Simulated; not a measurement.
Steps of a relaxation of C₃H₆BFO with RKS PBE-D4/def2-SVP.

```sh
$ dft run in.yaml --threads 4 --pin off --events-out ev --progress --plain --max-ram 10444MiB
```

```yaml
crystal:
  periodic: [false, false, false]
  atoms:
    - {symbol: B, position_ang: [0.037200, -1.904900, 0.252100]}
    - {symbol: C, position_ang: [0.215200, -0.286300, 0.378000]}
    - {symbol: O, position_ang: [1.550700, 0.005900, 0.210500]}
    - {symbol: C, position_ang: [-0.496100, 0.489600, -0.658800]}
    - {symbol: C, position_ang: [-0.654500, 1.806500, -0.641500]}
    - {symbol: F, position_ang: [-0.036900, 2.552300, 0.345900]}
    - {symbol: H, position_ang: [-0.681400, -2.306800, -0.598500]}
    - {symbol: H, position_ang: [0.560100, -2.578800, 0.988700]}
    - {symbol: H, position_ang: [-0.130300, 0.039000, 1.433300]}
    - {symbol: H, position_ang: [2.020400, -0.167000, 1.124200]}
    - {symbol: H, position_ang: [-1.096000, -0.047500, -1.433600]}
    - {symbol: H, position_ang: [-1.211400, 2.342900, -1.366300]}
basis:
  gaussian: {orbitals: def2-SVP}
hamiltonian: {xc: pbe, dispersion: d4}
relax: {f_tol: 0.03, max_steps: 200}
```

Positions (Å) and forces (eV/Å) along the path, 10 of 17 steps:

```xyz
12
step=1 energy=-8629.7473 eV
B     0.037   -1.905    0.252   -0.885    2.852   -0.876
C     0.215   -0.286    0.378   -1.840   -1.420    1.352
O     1.551    0.006    0.210    3.954   -0.219    2.201
C    -0.496    0.490   -0.659   -1.754   -0.669   -0.647
C    -0.654    1.806   -0.641    1.656    0.145    1.896
F    -0.037    2.552    0.346   -0.779   -0.328   -1.044
H    -0.681   -2.307   -0.599   -0.339   -0.523   -0.616
H     0.560   -2.579    0.989    1.280   -1.497    1.528
H    -0.130    0.039    1.433   -0.029   -0.108   -0.849
H     2.020   -0.167    1.124   -0.965    0.362   -2.260
H    -1.096   -0.048   -1.434    0.429    0.194    0.182
H    -1.211    2.343   -1.366   -0.729    1.211   -0.867
12
step=3 energy=-8630.2693 eV
B     0.056   -1.870    0.259   -0.083   -0.179    0.503
C     0.167   -0.284    0.412   -0.701   -0.367    0.171
O     1.577   -0.045    0.229    0.471    0.035   -0.224
C    -0.597    0.508   -0.618   -0.068    0.266   -0.414
C    -0.686    1.852   -0.626    0.433   -0.149    0.207
F    -0.103    2.604    0.335   -0.286   -0.098   -0.212
H    -0.668   -2.418   -0.579    0.375    0.184    0.103
H     0.690   -2.587    1.063   -0.218    0.405   -0.454
H    -0.180    0.062    1.425    0.145   -0.036   -0.107
H     2.041   -0.332    1.039   -0.069   -0.063    0.049
H    -1.048   -0.005   -1.490    0.030    0.032    0.228
H    -1.171    2.458   -1.414   -0.029   -0.031    0.149
12
step=4 energy=-8630.3174 eV
B     0.042   -1.860    0.283    0.064   -0.079    0.132
C     0.159   -0.283    0.411   -0.488   -0.072    0.139
O     1.585   -0.084    0.220    0.200   -0.031   -0.259
C    -0.576    0.513   -0.638   -0.011    0.096   -0.188
C    -0.659    1.854   -0.644   -0.133    0.018    0.315
F    -0.144    2.604    0.352   -0.028   -0.074   -0.204
H    -0.635   -2.408   -0.579    0.194    0.084    0.028
H     0.687   -2.558    1.065   -0.130    0.181   -0.135
H    -0.169    0.088    1.418    0.122    0.036   -0.064
H     2.035   -0.379    1.033   -0.004   -0.083    0.118
H    -1.049   -0.004   -1.491    0.086   -0.003    0.063
H    -1.199    2.462   -1.396    0.127   -0.072    0.055
12
step=7 energy=-8630.6386 eV
B     0.106   -1.779    0.357    0.522   -0.290   -0.595
C     0.039   -0.227    0.455    0.112    0.692   -0.031
O     1.515   -0.466    0.035   -0.856   -0.499    0.526
C    -0.612    0.557   -0.642    0.286   -0.294    0.563
C    -0.747    1.890   -0.596   -0.280    0.234   -0.434
F    -0.331    2.639    0.430    0.082    0.030    0.218
H    -0.205   -2.349   -0.704    0.114    0.280    0.561
H     0.549   -2.405    1.310   -0.173   -0.022   -0.040
H    -0.007    0.310    1.445    0.160   -0.290   -0.594
H     1.960   -0.746    0.868    0.022    0.165   -0.173
H    -0.971    0.023   -1.533   -0.003    0.035   -0.060
H    -1.219    2.498   -1.390    0.014   -0.040    0.059
12
step=9 energy=-8630.8313 eV
B     0.209   -1.754    0.356   -0.103   -0.328   -0.272
C     0.030   -0.200    0.427   -0.101    0.227   -0.119
O     1.465   -0.717   -0.001    0.135   -0.115    1.023
C    -0.573    0.590   -0.664    0.196   -0.024    0.237
C    -0.781    1.919   -0.591   -0.245    0.062   -0.030
F    -0.441    2.653    0.482    0.024   -0.069   -0.077
H    -0.153   -2.330   -0.668    0.033    0.094    0.259
H     0.458   -2.382    1.380   -0.043    0.062   -0.118
H     0.120    0.360    1.379    0.083   -0.075   -0.137
H     1.943   -0.780    0.871   -0.090    0.190   -0.761
H    -0.901    0.066   -1.573    0.015    0.024   -0.073
H    -1.298    2.519   -1.364    0.095   -0.048    0.069
12
step=12 energy=-8630.8802 eV
B     0.179   -1.765    0.382   -0.042    0.027    0.034
C     0.057   -0.195    0.410    0.015   -0.011   -0.024
O     1.450   -0.794   -0.014    0.095    0.037    0.215
C    -0.515    0.607   -0.680    0.013    0.024   -0.043
C    -0.815    1.915   -0.574   -0.056    0.083    0.100
F    -0.571    2.626    0.545   -0.016   -0.077   -0.115
H    -0.215   -2.347   -0.608   -0.009   -0.031   -0.038
H     0.375   -2.367    1.423    0.015    0.010    0.005
H     0.188    0.368    1.350    0.026   -0.011   -0.002
H     2.025   -0.730    0.782   -0.107   -0.024   -0.190
H    -0.767    0.108   -1.630    0.028    0.013    0.027
H    -1.314    2.519   -1.353    0.038   -0.040    0.031
12
step=13 energy=-8630.8834 eV
B     0.163   -1.763    0.389    0.012    0.100    0.003
C     0.073   -0.187    0.403    0.025   -0.116   -0.018
O     1.451   -0.805   -0.019   -0.044   -0.021   -0.007
C    -0.494    0.614   -0.688   -0.003    0.019    0.031
C    -0.827    1.912   -0.566   -0.012    0.030   -0.029
F    -0.608    2.615    0.559   -0.012   -0.023   -0.005
H    -0.231   -2.354   -0.598   -0.011    0.004    0.010
H     0.357   -2.353    1.438    0.012    0.008   -0.008
H     0.214    0.377    1.342    0.002   -0.009   -0.006
H     2.033   -0.743    0.764    0.022   -0.008    0.025
H    -0.725    0.120   -1.645    0.014    0.005    0.008
H    -1.327    2.511   -1.345   -0.006    0.011   -0.004
12
step=15 energy=-8630.8855 eV
B     0.152   -1.756    0.400   -0.040    0.002   -0.006
C     0.093   -0.180    0.397   -0.003   -0.007    0.015
O     1.450   -0.832   -0.032   -0.003    0.003   -0.060
C    -0.466    0.626   -0.694   -0.003    0.036    0.020
C    -0.845    1.912   -0.561    0.012   -0.049   -0.018
F    -0.683    2.600    0.583   -0.002   -0.008   -0.001
H    -0.271   -2.352   -0.573    0.014    0.005    0.014
H     0.344   -2.333    1.456    0.011   -0.003   -0.006
H     0.250    0.383    1.333    0.004    0.007   -0.004
H     2.050   -0.772    0.737    0.013   -0.003    0.043
H    -0.656    0.141   -1.665    0.002    0.007    0.006
H    -1.340    2.508   -1.345   -0.005    0.010   -0.004
12
step=16 energy=-8630.8857 eV
B     0.147   -1.753    0.402   -0.004   -0.026   -0.007
C     0.097   -0.178    0.397    0.005    0.007    0.007
O     1.449   -0.837   -0.037    0.019    0.017   -0.017
C    -0.460    0.630   -0.694   -0.005    0.016    0.000
C    -0.848    1.912   -0.561    0.000   -0.048   -0.024
F    -0.701    2.596    0.587    0.005    0.013    0.019
H    -0.279   -2.351   -0.567   -0.004    0.007    0.008
H     0.345   -2.330    1.457   -0.004    0.000    0.002
H     0.260    0.386    1.332   -0.001    0.006   -0.001
H     2.051   -0.782    0.732   -0.012   -0.003    0.006
H    -0.641    0.145   -1.667    0.002    0.006    0.007
H    -1.342    2.507   -1.347    0.000    0.005   -0.001
12
step=17 energy=-8630.8858 eV
B     0.146   -1.752    0.402    0.002   -0.006    0.006
C     0.099   -0.177    0.398    0.010   -0.001    0.007
O     1.450   -0.836   -0.037    0.010    0.006   -0.002
C    -0.459    0.630   -0.694   -0.002    0.005   -0.003
C    -0.850    1.911   -0.561    0.007   -0.012   -0.009
F    -0.705    2.595    0.588   -0.002    0.002    0.003
H    -0.284   -2.349   -0.566    0.000    0.002   -0.004
H     0.345   -2.331    1.456   -0.002    0.001    0.002
H     0.263    0.388    1.331   -0.003    0.003    0.000
H     2.051   -0.785    0.733   -0.016   -0.004   -0.007
H    -0.637    0.146   -1.667    0.000    0.002    0.004
H    -1.343    2.505   -1.348   -0.003    0.002    0.003
```

Run time 18 s (4 threads of an Arm Neoverse V2 on a shared host); peak host memory 0.16 GiB.
